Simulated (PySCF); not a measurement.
A species of formula C6H10F2 has this rotational fingerprint, computed with B3LYP/def2-SVPD in PySCF (dipole) on a GFN2-xTB geometry, gas phase:

```
Rotational constants : A = 2999, B = 1716, C = 1313 MHz
Dipole components    : |μa| = 1.36 D, |μb| = 1.30 D, |μc| = 1.31 D
Inertial defect      : -78.35 u·Å²
κ                    : -0.52
```

Task: Which candidate fits, each taken in the one conformer that was computed?
A. `[CH3:1][CH2:2][CH2:3]/[C:4]([F:5])=[C:6](\[CH3:7])[F:8]` with C1–C2–C3–C4 180°, C2–C3–C4–F5 -80°
B. `[F:1][C@@H:2]1[CH2:3][CH2:4][CH2:5][C@@H:6]([F:7])[CH2:8]1` with F1–C2–C3–C4 -179°, C2–C3–C4–C5 59°, C3–C4–C5–C6 -57°, C4–C5–C6–F7 -66°
C. `[F:1][C:2]1([F:3])[CH2:4][CH2:5][CH2:6][CH2:7][CH2:8]1` with F1–C2–C4–C5 69°, C2–C4–C5–C6 56°, C4–C5–C6–C7 -59°, C5–C6–C7–C8 59°

Result: B. It is F[C@@H]1CCC[C@@H](F)C1, an asymmetric top, point group C1. The candidates at the same level (rigid rotor, commonest isotopes):

```csv
SMILES,A (MHz),B (MHz),C (MHz),μa (D),μb (D),μc (D),Δ (u·Å²),point group,rotor
CCC/C(F)=C(\C)F,3404,1101,894.5,1.98,2.47,0.54,-42.58,C1,asymmetric top
F[C@@H]1CCC[C@@H](F)C1,2999,1716,1313,1.36,1.30,1.31,-78.35,C1,asymmetric top
FC1(F)CCCCC1,3222,1761,1516,2.61,0.00,0.88,-110.59,Cs,asymmetric top
```

`CCC/C(F)=C(\C)F` has B 36 % too low; `FC1(F)CCCCC1` has C 15 % too high. No structure here is proved a minimum.

Run times: 3 timed runs behind this (TDDFT B3LYP/def2-SVPD; inputs of 18 atoms) took 54 to 93 s of wall time each, on one thread (processor not recorded).
